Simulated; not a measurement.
The numbers below are computed, except where a source is named.
Pu+, 93 electrons, occupied as [Rn] 5f6 7s1 (the NIST ground configuration). Level of theory: scalar-relativistic Kohn-Sham, LDA (Slater exchange, VWN5 correlation), spin-polarised, spherical densities, finite nucleus; open shells are filled with parallel spins first (spin-orbit coupling, left out, can overturn this in heavy ions); Fermi nuclear charge, rms radius 5.8948 fm (a radial shooting solver on a logarithmic mesh with Libxc functionals).

Local quantities along the radius. ELF = 1/(1 + alpha^2) is the electron localisation function; alpha = (tau - tau_W)/tau_unif compares the Pauli kinetic energy density with that of the uniform gas (summed over spins); 4 pi r^2 rho is in e/bohr. tau is taken from the large components.

| r (bohr) | ELF | alpha | 4 pi r^2 rho |
|---|---|---|---|
| 0.0007345 | 1.000 | 0.01827 | 16.47 |
| 0.001012 | 1.000 | 0.02089 | 24.98 |
| 0.001393 | 0.999 | 0.02484 | 37.09 |
| 0.001903 | 0.999 | 0.03090 | 53.05 |
| 0.002621 | 0.998 | 0.04128 | 73.70 |
| 0.003609 | 0.996 | 0.06009 | 97.19 |
| 0.00497 | 0.991 | 0.09770 | 119.5 |
| 0.006845 | 0.968 | 0.1819 | 134.2 |
| 0.009426 | 0.869 | 0.3887 | 135.4 |
| 0.01288 | 0.581 | 0.8485 | 125.6 |
| 0.01773 | 0.342 | 1.387 | 120.2 |
| 0.02442 | 0.451 | 1.104 | 139.9 |
| 0.03363 | 0.704 | 0.6480 | 176.1 |
| 0.04632 | 0.704 | 0.6486 | 182.1 |
| 0.06378 | 0.406 | 1.210 | 152.2 |
| 0.08714 | 0.447 | 1.113 | 157.5 |
| 0.12 | 0.703 | 0.6503 | 178.8 |
| 0.1653 | 0.443 | 1.121 | 130.6 |
| 0.2276 | 0.426 | 1.161 | 116.6 |
| 0.3134 | 0.716 | 0.6296 | 125.0 |
| 0.4316 | 0.418 | 1.180 | 66.89 |
| 0.5944 | 0.457 | 1.090 | 42.88 |
| 0.812 | 0.618 | 0.7863 | 33.58 |
| 1.118 | 0.416 | 1.184 | 18.16 |
| 1.54 | 0.542 | 0.9183 | 10.59 |
| 2.121 | 0.465 | 1.073 | 4.663 |
| 2.92 | 0.201 | 1.996 | 1.378 |
| 4.022 | 0.293 | 1.552 | 0.4180 |
| 5.494 | 0.462 | 1.079 | 0.09935 |
| 7.566 | 0.188 | 2.079 | 0.008371 |
| 10.42 | 0.005 | 14.43 | 0.0001651 |

On this mesh the ELF has minima near r = 0.018, 0.075, 0.19, 0.51, 1.1, 3.4 bohr, which separate the shells, and maxima near 0.039 (0.75), 0.12 (0.70), 0.31 (0.72), 0.69 (0.63), 1.8 (0.56), 5.5 (0.46).

Timing: the calculation behind this took 0.48 s (wall time) on one thread (processor not recorded).
